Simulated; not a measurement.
Results of a calculation; reference values are marked as such.
All-electron atom: Ne6+ in [He] 2s1 3d1 (not the ground configuration).

Level of theory: scalar-relativistic Kohn-Sham, exchange-only LDA, spin-polarised, spherical densities, point nucleus; open shells are filled with parallel spins first (a radial shooting solver on a logarithmic mesh with Libxc functionals).

Energy parts (eV):
part                 energy
total             -2848.523
kinetic            2855.380
electron-nucleus  -6049.775
Hartree             517.130
exchange           -171.258

Orbitals (lengths in bohr, moments of r in powers of bohr; r(max) is where P^2 peaks; r(90%) holds 90 % of the orbital's charge):
orbital  occ.  eigenvalue (eV)     <r^4>  r(90%)  r(max)
1s up       1        -1058.218  0.002856   0.281  0.1027
1s down     1        -1055.694  0.002816   0.280  0.1028
2s up       1        -204.7437    0.5405    1.07  0.5933
2s down     0        -188.5425    0.5593    1.08  0.5892
3d up       1         -69.8221     8.909    2.16   1.208
3d down     0         -58.8331     13.49    2.40   1.319

The highest occupied level is 3d up at -69.822 eV. The configuration is held as typed, so some empty levels lie below it. Summed over all electrons, <r^2> = 2.965 bohr^2, which gives a Langevin (diamagnetic) susceptibility term of -2.35 x 10^-6 cm^3/mol.

The calculation behind this took 0.08 s on one thread (processor not recorded).
